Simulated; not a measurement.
Pa X, configuration [Hg] 6p2. Method: scalar-relativistic Kohn-Sham, r2SCAN, spin-polarised, spherical densities, finite nucleus; open shells are filled with parallel spins first (spin-orbit coupling, left out, can overturn this in heavy ions); meta-GGA in the generalised Kohn-Sham scheme; Fermi nuclear charge, rms radius 5.6995 fm; computed with a radial shooting solver on a logarithmic mesh with Libxc functionals.

Normalised radial functions P(r) = r R(r), r in bohr:

r	5p up
0.001745	0.0123
0.002327	0.0194
0.003104	0.0305
0.00414	0.0476
0.005566	0.0742
0.007423	0.1122
0.009901	0.1651
0.01321	0.2332
0.01761	0.3104
0.02349	0.3777
0.03133	0.3970
0.04179	0.3149
0.05574	0.0897
0.07434	-0.2463
0.09915	-0.5221
0.1322	-0.4668
0.1764	0.0401
0.2352	0.6595
0.3138	0.7150
0.4185	-0.0608
0.5626	-1.0680
0.7504	-1.3736
1.001	-0.9352
1.335	-0.3702
1.78	-0.0824
2.375	-0.0090
3.167	-0.0004
4.224	0.0000

5p up: eigenvalue -319.61 eV, 3 radial nodes at r = 0.0605, 0.173, 0.411 bohr, <r> = 0.763 bohr, 90 % of the charge inside 1.08 bohr.

Timing: the calculation behind this took 0.35 s on one thread (processor not recorded).
